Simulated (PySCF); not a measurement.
Highest occupied level (eV) of eight silicon and germanium compounds: PBE beside PBE0, computed with PySCF for isolated molecules in the bases named; differences from unrounded values. The eight are the first of their class met in an unordered collection, after screening for sound electronic states; none was chosen by its value. Each molecule has one DFT geometry for both levels.

```tsv
molecule	basis	PBE0	PBE	difference
C₂H₉BOSi, SMILES CB(C)O[SiH3]	def2-TZVP	-8.08	-6.65	1.43
C4H9FSi, SMILES C[C@H]1C[C@]1([SiH3])F	def2-TZVP	-7.87	-6.52	1.35
C2H6GeN2, SMILES N1[CH2][Ge@@H]([NH2])[CH]=1	def2-TZVP	-6.75	-5.43	1.32
ClH5O2Si2, SMILES O[SiH]([SiH2]Cl)O	def2-TZVP	-8.07	-6.83	1.24
C2H9NSi2, SMILES [SiH3]N1C[SiH2]C1	def2-TZVP	-6.39	-5.10	1.28
CH6ClNSi3, SMILES Cl[Si@H]1C=N[SiH2][SiH2]1	def2-TZVP	-6.72	-5.54	1.18
BFH₅NO₂Si, SMILES OB(O)N[SiH2]F	def2-TZVP	-7.79	-6.38	1.41
Si(H)(Cl)(Me)2 (C2H7ClSi), SMILES C[SiH](C)Cl	def2-TZVP	-8.51	-7.16	1.35
```

PBE lies below PBE0 in 0 and above it in 8 of the eight; the mean signed difference is 1.32 and the largest 1.43 eV.
